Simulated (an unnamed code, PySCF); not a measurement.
Stepwise substitution at one centre (B N(CH3)2-H). Gas-phase values, no solvent. One relaxed conformer stands for each flexible species; it need not be the lowest. Strings in code marks are SMILES.

Quantity: vertical ionisation energy (energy after one electron is removed minus that of the parent at the parent's geometry), in eV.

Level 1: frozen-core CCSD(T)/cc-pVTZ // PBE0-D4/def2-SVP (unnamed code)
Level 2: B3LYP-D3(BJ)/def2-TZVP // PBE0-D4/def2-SVP (PySCF)
Level 3: frozen-core MP2/cc-pVTZ // PBE0-D4/def2-SVP (unnamed code)
Level 4: HF/cc-pVTZ // PBE0-D4/def2-SVP (unnamed code)

| species | level 2 | level 3 | level 4 |
|---|---|---|---|
| `BN(C)C` (H–B–N–C torsion 0°) | 9.55 | 9.91 | 8.26 |
| `B` | 13.07 | 13.19 | 12.35 |

### Question
What does level 1 give for each?

### Answer

- `BN(C)C` (H–B–N–C torsion 0°): 9.69
- `B`: 13.21
